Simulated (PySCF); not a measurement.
## A survey of 19F NMR shifts

Theoretical values (PySCF): coordinates at the GFN2-xTB level, shielding tensors at PBE0/pcSseg-1 (GIAO). No solvent model, relativity neglected, single conformer, rapidly exchanging positions averaged.

Shieldings were converted by a linear fit to measured shifts: 19F (scatter 6.0 ppm rms, 7.0 ppm with the 5 outliers that the fit left out vs CFCl3, solution or neat liquid, with a term for F on sp3 carbon). A few per cent of atoms miss by over 2 rms, more outside the fitted compound classes.

Question: Give the 19F shifts of `O=c1occ(C(F)=C(F)F)o1`, `C[C@@]12C=C(F)[C@@H](C=C1F)C2`, `FC(F)C1=CC2(C=C1)CC2`, `FC(F)(F)COCC(F)(F)F`.

Answer: 
```
                                                                compound                   environment  δ (ppm)
    [O:1]=[c:2]1[o:3][cH:4][c:5]([C:6]([F:7])=[C:8]([F:9])[F:10])[o:11]1          F9: vinylic fluorine    -93.1
    [O:1]=[c:2]1[o:3][cH:4][c:5]([C:6]([F:7])=[C:8]([F:9])[F:10])[o:11]1         F10: vinylic fluorine   -105.5
    [O:1]=[c:2]1[o:3][cH:4][c:5]([C:6]([F:7])=[C:8]([F:9])[F:10])[o:11]1          F7: vinylic fluorine   -204.6
[CH3:1][C@@:2]12[CH:3]=[C:4]([F:5])[C@@H:6]([CH:7]=[C:8]1[F:9])[CH2:10]2          F5: vinylic fluorine   -107.1
[CH3:1][C@@:2]12[CH:3]=[C:4]([F:5])[C@@H:6]([CH:7]=[C:8]1[F:9])[CH2:10]2          F9: vinylic fluorine   -118.3
                                                    FC(F)C1=CC2(C=C1)CC2  fluorine of a CF2 group (×2)   -117.3
                                                     FC(F)(F)COCC(F)(F)F  fluorine of a CF3 group (×6)    -74.0
```

Run times: 4 timed runs behind this (PBE0/pcSseg-1 NMR shielding; inputs of 12 to 18 atoms) took 28 to 76 s of wall time each, on one thread of Arm Neoverse N1 or Arm Neoverse V1 (where recorded). Some hosts were shared with other jobs, which can slow a run.
